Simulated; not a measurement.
A set of 12 reactions (redistribution), with CCSD(T)/CBS values in kJ/mol:

```csv
reaction,ΔE
`C=NB(C)[SiH3]` + `N[SiH2]S` → `CB([SiH3])S` + `C=N[SiH2]N`,35.8
`BBC` + `BS[SiH2]C` → `BS[SiH2]BC` + `BC`,6.2
`CO[SiH2]CN` + `NB(F)[SiH2]Cl` → `NC[SiH2][SiH2]Cl` + `COB(N)F`,-39.0
`FCBCF` + `[CH3][GeH]([F])[SiH3]` → `CBCF` + `F[CH2][GeH]([F])[SiH3]`,19.2
`CC(C)[NH][Ga]([Cl])[Cl]` + `[F][InH][Cl]` → `[F][Ga]([Cl])[Cl]` + `CC(C)[NH][InH][Cl]`,18.7
`N[SiH](F)[O][SbH2]` + `CC(N)[SiH2]N` → `C[CH](N)[SbH2]` + `N[SiH2]O[SiH](N)F`,-100.0
`C/C(O)=[N]\[SbH2]` + `CC(C)[SiH3]` → `C[CH](C)[SbH2]` + `C/C(O)=N\[SiH3]`,-50.4
`COB(C)[SeH]` + `[F][InH2]` → `CB(F)[SeH]` + `C[O][InH2]`,40.8
`OC(F)(S)[SiH2]Cl` + `NC(F)[SiH3]` → `NC(F)[SiH2]Cl` + `OC(F)([SiH3])S`,-9.4
`[OH][Mg][SH]` + `[OH][In]([OH])[Cl]` → `[SH][Mg][Cl]` + `[OH][In]([OH])[OH]`,7.9
`C[Si](F)(Cl)C#N` + `[CH3][Al]([OH])[F]` → `C[Si](C)(Cl)C#N` + `[OH][Al]([F])[F]`,-40.8
`[OH][Mg][SH]` + `[OH][In]([Cl])[O][SiH3]` → `[OH][Mg][O][SiH3]` + `[OH][In]([SH])[Cl]`,-77.1
```

Calculated with an electronic-structure code (gas phase, PBE0-D4/def2-TZVP geometries, no zero-point term in ΔE). CCSD(T)/CBS adds triple-zeta CCSD(T) − MP2 to the extrapolated MP2 energy (def2 sets, frozen cores). This one scheme is used for every species. Double bonds are as drawn, so ΔE can hold a change between cis and trans. Functionals use def2-TZVPP. Elements past krypton have def2 core potentials. For Ga, Ge, In, Mg, Sb, Se outer-core shells are correlated without core-valence functions, which leaves a few kJ/mol of doubt a bond. Scalar relativity is left out up to krypton. One conformer a species, not always the lowest.

(1) Give the mean, mean absolute and largest difference (level minus CCSD(T)/CBS, kJ/mol) for: PBE-D4, PBE0-D4, ωB97X-V, ωB97M-V, B2PLYP, PBE, PBE0, HF/def2-TZVPP, CCSD/def2-TZVPP, CCSD(T)/def2-TZVPP, MP2/def2-QZVPP, HF/CBS(def2), MP2/CBS(def2), CCSD/CBS(def2). (Best estimate.)

The largest T1 diagnostic in the set is 0.017, for `[OH][In]([OH])[OH]` (customary mark 0.02).

CCSD(T)/CBS is a level of theory with its own doubt, and the functionals carry their triple-zeta basis error, so these figures describe this set and don't rank the functionals.

Results:

(1) The program gave:
| level | mean | mean absolute | largest |
| --- | --- | --- | --- |
| PBE-D4 | 2.5 | 4.8 | 18.5 |
| PBE0-D4 | 1.1 | 2.8 | 11.9 |
| ωB97X-V | 2.3 | 2.5 | 10.2 |
| ωB97M-V | 2.1 | 2.3 | 7.1 |
| B2PLYP | 0.5 | 2.0 | 5.0 |
| PBE | 2.5 | 5.3 | 19.6 |
| PBE0 | 1.1 | 3.5 | 12.7 |
| HF/def2-TZVPP | -1.1 | 4.1 | -10.4 |
| CCSD/def2-TZVPP | -1.2 | 1.7 | -5.0 |
| CCSD(T)/def2-TZVPP | -1.2 | 1.6 | -6.1 |
| MP2/def2-QZVPP | -1.3 | 2.5 | -5.4 |
| HF/CBS(def2) | -0.7 | 3.8 | -10.2 |
| MP2/CBS(def2) | -0.9 | 2.4 | -5.3 |
| CCSD/CBS(def2) | -0.1 | 0.9 | 2.0 |

Wall-clock times of runs on species here (4 to 15 atoms): PBE-D4/def2-TZVPP single point (47 runs), 0.7 to 8 s each on 2 to 4 threads, plus one NVIDIA H100 GPU for 3 of the runs; wB97X-V/def2-TZVPP single point (47 runs), 2 to 21 s each on 2 to 4 threads, plus one NVIDIA H100 GPU for 3 of the runs; MP2/def2-QZVPP single point (40 runs), 2.6 to 52 s each on 2 to 4 threads, plus one NVIDIA H100 GPU for 5 of the runs; PBE0-D4/def2-TZVP vibrational analysis (30 runs), 14 s to 7.9 min each on 2 to 4 threads, plus one NVIDIA H100 GPU for 2 of the runs. They ran on various AMD EPYC, Arm Neoverse and Intel Xeon processors (where recorded). Some hosts and some GPUs were shared with other jobs. The program was a development build.
